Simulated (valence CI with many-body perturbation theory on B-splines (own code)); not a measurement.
Values are calculated unless marked as measured or tabulated.
**Rg78+: magnetic and hyperfine properties of the levels**

Level of theory: relativistic CI+MBPT: five valence electrons over a frozen Dirac-Fock core [Ar] 3d10, a basis of 9 s, 9 p, 8 d, 6 f, 3 g, 1 h functions for each j, with the one-electron correlation potential Σ1 (screened to all orders), the two-electron term Σ2, the three-electron term Σ3, Breit, model QED; selected single and double excitations, second order for the rest (own B-spline code, finite nucleus).

No measured spectrum was set against this ion. As an estimate, large intervals hold to a few tenths of a per cent, small ones and those within an open d or f shell to about a per cent. Among the levels kept, up to 610 cm⁻¹ of a level comes from second order outside the variational space, and about a tenth of that is noise between levels of different J, which matters for small intervals. The start configuration was taken from a lighter ion of the sequence.

A/g_I is the dipole constant over the nuclear g factor μ/I (μ in nuclear magnetons, uniformly magnetised nucleus), B/Q the quadrupole constant per barn. Both hold the static response of the core; the bare values leave it out. Large factors of s and p1/2 electrons are usually good to 5 to 10 %; those of open d and f shells near neutrality can be off by tens of per cent, and small factors of p3/2, d and f electrons come from cancelling terms and can be off by a factor of two or in sign, in half-filled shells by more. B is blank for J = 1/2, where it vanishes, and for nearly pure S terms. Energies count from the lowest level.

Levels are named by their leading jj configuration (3d3/2^4 stands for four electrons in 3d with j = 3/2), which in mixed levels can hold well under half, so a name can repeat and another be missing. Letters in brackets count levels of one name in rising energy.

```
                             Level  E (eV)      g  A/g_I (MHz)  A/g_I bare  B/Q (MHz/b)  B/Q bare
        (4s^2 4p1/2^2 4p3/2) J=3/2     0.0  1.325       286000      274000       677000    662000
        (4s^2 4p1/2^2 4d3/2) J=3/2   294.8  0.782       155000      156000       130000    129000
        (4s^2 4p1/2^2 4d5/2) J=5/2   471.2  1.189        54600       55300       101000     98600
        (4s^2 4p1/2^2 4f5/2) J=5/2   785.0  0.844        32300       36600        19200     15200
        (4s^2 4p1/2^2 4f7/2) J=7/2   841.9  1.131        17400       19200        13600      6540
        (4s^2 4p1/2 4p3/2^2) J=3/2   888.7  1.455     -1340000    -1320000        24400     23900
        (4s^2 4p1/2 4p3/2^2) J=5/2   897.5  1.184      1920000     1870000         2790      2800
        (4s^2 4p1/2 4p3/2^2) J=1/2   909.7  0.644      8440000     8250000                       
        (4s 4p1/2^2 4p3/2^2) J=5/2  1099.1  1.453      4080000     3980000        68700     67300
        (4s 4p1/2^2 4p3/2^2) J=1/2  1126.1  1.997     1.89e+07    1.84e+07                       
        (4s 4p1/2^2 4p3/2^2) J=3/2  1127.6  1.177     -3330000    -3260000       -44000    -43200
(4s^2 4p1/2 4p3/2 4d3/2) J=5/2 [a]  1180.8  0.957      1440000     1410000       -58000    -56100
(4s^2 4p1/2 4p3/2 4d3/2) J=3/2 [a]  1182.8  0.884      1380000     1350000      -400000   -391000
(4s^2 4p1/2 4p3/2 4d3/2) J=1/2 [a]  1182.8  0.190      3660000     3590000                       
    (4s^2 4p1/2 4p3/2 4d3/2) J=7/2  1190.4  1.004      1390000     1360000       795000    780000
(4s^2 4p1/2 4p3/2 4d3/2) J=5/2 [b]  1217.1  1.133      -477000     -467000       733000    717000
(4s^2 4p1/2 4p3/2 4d3/2) J=3/2 [b]  1221.6  1.181       -80700      -81200        56700     54700
(4s^2 4p1/2 4p3/2 4d3/2) J=1/2 [b]  1222.8  1.667      2920000     2840000                       
(4s^2 4p1/2 4p3/2 4d5/2) J=7/2 [a]  1343.2  1.302      -780000     -763000       732000    716000
    (4s^2 4p1/2 4p3/2 4d5/2) J=9/2  1353.4  1.173      1060000     1040000       772000    755000
(4s^2 4p1/2 4p3/2 4d5/2) J=3/2 [a]  1356.3  1.316     -1580000    -1540000      -277000   -271000
(4s^2 4p1/2 4p3/2 4d5/2) J=5/2 [a]  1359.7  1.099      1640000     1610000      -492000   -481000
(4s^2 4p1/2 4p3/2 4d5/2) J=5/2 [b]  1374.9  1.295      -911000     -891000       -25000    -24400
(4s^2 4p1/2 4p3/2 4d5/2) J=7/2 [b]  1378.5  1.134      1310000     1280000       -69400    -67800
(4s^2 4p1/2 4p3/2 4d5/2) J=3/2 [b]  1383.1  0.936      2710000     2650000        68400     67000
    (4s^2 4p1/2 4p3/2 4d5/2) J=1/2  1384.9  1.218     -2810000    -2730000                       
(4s 4p1/2^2 4p3/2 4d3/2) J=5/2 [a]  1390.5  1.232      3090000     3010000       234000    229000
(4s 4p1/2^2 4p3/2 4d3/2) J=3/2 [a]  1391.3  1.233      1360000     1320000        15700     14600
(4s 4p1/2^2 4p3/2 4d3/2) J=1/2 [a]  1392.1  2.258     1.00e+07     9780000                       
    (4s 4p1/2^2 4p3/2 4d3/2) J=7/2  1400.4  1.207      2970000     2900000       787000    771000
(4s 4p1/2^2 4p3/2 4d3/2) J=3/2 [b]  1416.4  1.006      1620000     1590000      -360000   -352000
(4s 4p1/2^2 4p3/2 4d3/2) J=5/2 [b]  1423.7  0.925     -1480000    -1450000       459000    451000
(4s 4p1/2^2 4p3/2 4d3/2) J=1/2 [b]  1425.4  0.539      3290000     3220000                       
        (4s^2 4p1/2 4d3/2^2) J=5/2  1482.5  0.758      1730000     1690000        36600     35800
        (4s^2 4p1/2 4d3/2^2) J=1/2  1515.8  0.641      8390000     8200000                       
        (4s^2 4p1/2 4d3/2^2) J=3/2  1523.8  0.805     -1500000    -1470000       -15900    -15600
    (4s 4p1/2^2 4p3/2 4d5/2) J=9/2  1550.1  1.325      2290000     2230000       775000    757000
(4s 4p1/2^2 4p3/2 4d5/2) J=5/2 [a]  1567.4  1.358      3700000     3610000      -394000   -386000
(4s 4p1/2^2 4p3/2 4d5/2) J=7/2 [a]  1575.5  1.255       970000      947000       424000    415000
(4s 4p1/2^2 4p3/2 4d5/2) J=3/2 [a]  1578.5  1.109     -2440000    -2380000      -388000   -380000
```

Run time: the calculation behind this took 4.2 min of wall time on one thread of Arm Neoverse V1. The host was shared with other jobs, which can slow a run.
